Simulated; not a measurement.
Fl, 114 electrons, occupied as [Rn] 5f14 6d10 7s2 7p2 (a chosen configuration; the ground configuration is not known). Calculated with a radial shooting solver on a logarithmic mesh with Libxc functionals: Dirac Kohn-Sham, Wu-Cohen GGA, spin-unpolarised, spherical densities, point nucleus; open shells are shared between the two j in proportion to 2j + 1.

Normalised radial functions P(r) = r R(r) (large component), r in bohr:

```
   r/bohr * 6d3/2, o 6d5/2, + 7p3/2 (the largest magnitude, 0.935, reaches the edge; | marks zero, & curves that meet)
0.0009955                             &
 0.001382                             &
 0.001918                             &
 0.002663                             &
 0.003697                             &
 0.005132                             &
 0.007124                             &+
  0.00989                             &+
  0.01373                             |&
  0.01906                             |o&
  0.02646                             | &*
  0.03673                             |+  o*
  0.05099                             +     o*
  0.07078                           + |      &
  0.09825                           + |  *o
   0.1364                        * o  +
   0.1893                   *o        |  +
   0.2628                        o *  |+
   0.3649                          +  |       o *
   0.5065                          +  |            &
   0.7031                          *  o  +
   0.9761       *  o                  |      +
    1.355  *o                         |+
    1.881         o*         +        |
    2.611              +   o *        |
    3.625              +          o*  |
    5.032                  +         &|
    6.985                       +     &
    9.697                           + &
    13.46                             &
```

6d3/2: eigenvalue -19.382 eV, 3 radial nodes at r = 0.112, 0.286, 0.666 bohr, <r> = 1.49 bohr, 90 % of the charge inside 2.21 bohr. 6d5/2: eigenvalue -15.077 eV, 3 radial nodes at r = 0.119, 0.299, 0.697 bohr, <r> = 1.60 bohr, 90 % of the charge inside 2.40 bohr. 7p3/2: eigenvalue -2.462 eV, 5 radial nodes at r = 0.0474, 0.131, 0.290, 0.606, 1.41 bohr, <r> = 3.96 bohr, 90 % of the charge inside 6.11 bohr.

Run time: the calculation behind this took 0.33 s (wall time) on one thread (processor not recorded).
